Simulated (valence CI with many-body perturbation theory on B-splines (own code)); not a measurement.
Pa¹⁸⁺: what the settings do

Computed by configuration interaction combined with many-body perturbation theory (CI+MBPT): five valence electrons over a frozen Dirac-Fock core [Xe] 4f14, radial functions for each j: 6 s, 6 p, 5 d, 5 f, 1 g, with the one-electron correlation potential Σ1, the two-electron term Σ2, the three-electron term Σ3, Breit, model QED; selected CI, second order for the rest, scaled by the run's own slope (own B-spline code, finite nucleus).

No measured spectrum was set against this ion. As an estimate, terms of the open shell hold to 2 to 4 % of their energy, and close levels can change places. Only levels of the ground parity were solved; by the run's estimate the other parity begins above the list, which can be wrong where configurations are misplaced.

The reference run has the lowest level (5d3/2^4 5d5/2) J=5/2 and an ionisation energy of 423.657 eV. Its largest variational space holds 10000 state functions.

Levels are named by their leading jj configuration (3d3/2^4 stands for four electrons in 3d with j = 3/2), which in mixed levels can hold well under half, so a name can repeat and another be missing. Letters in brackets count levels of one name in rising energy.

Changed runs:
A. highest l with Σ1, explicit Σ2 and valence Breit (higher l get mean screening factors) 3 → 1
B. size limit of the variational space 10000 → 6000
C. Breit term on → off
D. scale of Σ1 1 → 0 (bad on purpose)

Excitation energies of the reference run in cm⁻¹, and shifts in cm⁻¹:

| Level | Reference | A | B | C | D |
| --- | --- | --- | --- | --- | --- |
| (5d3/2^3 5d5/2^2) J=5/2 [a] | 51122 | -1170 | +1.5 | +1048 | -1085 |
| (5d3/2^3 5d5/2^2) J=7/2 [a] | 71739 | -1431 | -0.4 | +1087 | -1094 |
| (5d3/2^3 5d5/2^2) J=3/2 [a] | 73858 | -2297 | +1.9 | +1024 | -1098 |
| (5d3/2^3 5d5/2^2) J=11/2 | 76540 | -355 | -1.0 | +1219 | -1116 |
| (5d3/2^3 5d5/2^2) J=9/2 | 82466 | -1438 | +1.3 | +1181 | -1151 |
| (5d3/2^3 5d5/2^2) J=5/2 [b] | 86341 | -2321 | +1.2 | +1177 | -1208 |
| (5d3/2^3 5d5/2^2) J=1/2 | 90077 | -3006 | -0.1 | +1160 | -1237 |
| (5d3/2^3 5d5/2^2) J=7/2 [b] | 95312 | -2430 | -1.3 | +1115 | -1140 |
| (5d3/2^3 5d5/2^2) J=3/2 [b] | 118036 | -4318 | +1.3 | +1220 | -1331 |
| (5d3/2^2 5d5/2^3) J=5/2 [a] | 123166 | -3138 | +6.8 | +2040 | -2129 |
| (5d3/2^2 5d5/2^3) J=7/2 [a] | 135230 | -3151 | -0.1 | +2207 | -2254 |
| (5d3/2^2 5d5/2^3) J=11/2 | 138669 | -1684 | -0.2 | +2317 | -2267 |
| Ionisation energy (eV) | 423.657 | +0.857 | -0.00011 | +0.092 | -1.955 |

Timing: 5 timed runs behind this took 50 to 72 s of wall time each (median 72 s), on one thread of Intel Xeon 6975P-C (Granite Rapids). The hosts were shared with other jobs, which can slow a run.
